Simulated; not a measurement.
Reactions of `[NH2][Al]([OH])[SiH2]Cl`.

Calculated with an electronic-structure code (gas phase, PBE0-D4/def2-TZVP geometries, no zero-point term in ΔE). CCSD(T)/CBS adds triple-zeta CCSD(T) − MP2 to the extrapolated MP2 energy (def2 sets, frozen cores). This one scheme is used for every species, atoms too. No spin–orbit coupling; open shells (•) take unrestricted orbitals. Spin–orbit coupling would lower the free atoms: a little for Al, Cl, O, Si. For Br outer-core shells are correlated without core-valence functions, so the limit isn't a true one: a few kJ/mol of doubt a bond, and 10 to 20 or more in all where bonds break to atoms. Scalar relativity is left out up to krypton. Each species was taken in one conformer, which may not be the lowest.

Order these by ΔE at CCSD(T)/CBS, lowest first. (Estimate.)
A. `[NH2][Al]([OH])[SiH2]Cl` → Al• + Cl• + 5 H• + N• + O• + Si•
B. `[NH2][Al]([OH])[SiH2]Cl` + H₂ → `[NH2][Al]([OH])[SiH3]` + HCl
C. `[NH2][Al]([OH])[SiH2]Cl` + `BN[SiH2][SiH3]` → `BN([SiH2][SiH3])[SiH2]Cl` + `[NH2][AlH][OH]`
D. `[NH2][Al]([OH])[SiH2]Cl` + NH₃ → `[NH2][Al]([NH2])[OH]` + `[SiH3]Cl`
E. `[NH2][Al]([OH])[SiH2]Cl` + `C[SiH2]O` → `C[SiH2]O[SiH2]Cl` + `[NH2][AlH][OH]`
F. `[NH2][Al]([OH])[SiH2]Cl` + `[SiH3]S` → `[SiH3]S[SiH2]Cl` + `[NH2][AlH][OH]`
G. `[NH2][Al]([OH])[SiH2]Cl` + HBr → `Cl[SiH2]Br` + `[NH2][AlH][OH]`
H. `[NH2][Al]([OH])[SiH2]Cl` + H₂ → `[NH2][AlH][OH]` + `[SiH3]Cl`

E (-1.24 eV), G (-0.92 eV), D (-0.77 eV), F (-0.67 eV), C (-0.55 eV), H (-0.13 eV), B (+0.74 eV), A (+34.81 eV).

Largest T1 diagnostic: 0.018, for Al•.

Wall-clock times of runs on species here (2 to 15 atoms): PBE0-D4/def2-TZVP relaxation (16 runs), 0.15 s to 3.2 min each on 2 to 4 threads, plus one NVIDIA H100 GPU for one of the runs; PBE0-D4/def2-TZVP vibrational analysis (13 runs), 0.15 s to 5.6 min each on 2 to 4 threads. They ran on various AMD EPYC and Arm Neoverse processors (where recorded). Some hosts and some GPUs were shared, and the program was a development build.
